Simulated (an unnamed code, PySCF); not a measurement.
Gas-phase reaction R1 + 3 R2 → P1, each structure at its B3LYP-D3(BJ)/def2-SVP stationary point, reached from a drawn start (curvature not checked).
R1: C6H6 (SMILES c1ccccc1), charge 0, multiplicity 1.
P1, C6H12 (SMILES C1CCCCC1) (charge 0, multiplicity 1):
```xyz
18

C     -0.6795     1.1306    -0.6735
C      0.7538     1.2665    -0.1460
C      1.4735    -0.0873    -0.1217
C      0.6795    -1.1306     0.6735
C     -0.7538    -1.2665     0.1460
C     -1.4735     0.0873     0.1217
H     -0.6455     0.8253    -1.7358
H     -1.1929     2.1063    -0.6465
H      1.3199     1.9915    -0.7545
H      0.7233     1.6775     0.8802
H      1.6021    -0.4461    -1.1598
H      2.4877     0.0243     0.2967
H      1.1929    -2.1063     0.6465
H      0.6455    -0.8253     1.7358
H     -1.3199    -1.9915     0.7545
H     -0.7233    -1.6775    -0.8802
H     -1.6021     0.4461     1.1598
H     -2.4877    -0.0243    -0.2967
```
R2, H2 (SMILES [H][H]) (charge 0, multiplicity 1):
```xyz
2

H      0.0000     0.0000     0.3804
H      0.0000     0.0000    -0.3804
```

P less R. No zero-point or thermal terms.

Cores are frozen in the correlated methods.

Codes used: the unnamed code with Gaussian orbitals; PySCF for the D3/D4 terms. Each number belongs to the level named beside it.

PBE/def2-TZVPP gives -2.782 eV for the reaction energy.

Where do these levels fall relative to PBE: PBE-D3(BJ)/def2-TZVPP, r2SCAN/def2-TZVPP, PBE0/def2-TZVPP, wB97M-V/def2-TZVPP, MP2/cc-pVQZ, CCSD(T)/cc-pVTZ.

PBE-D3(BJ)/def2-TZVPP -0.121; r2SCAN/def2-TZVPP -0.112; PBE0/def2-TZVPP -0.446; wB97M-V/def2-TZVPP -0.349; MP2/cc-pVQZ -0.082; CCSD(T)/cc-pVTZ -0.274 eV. 0 of 6 lie above PBE; the widest gap is to PBE0/def2-TZVPP.
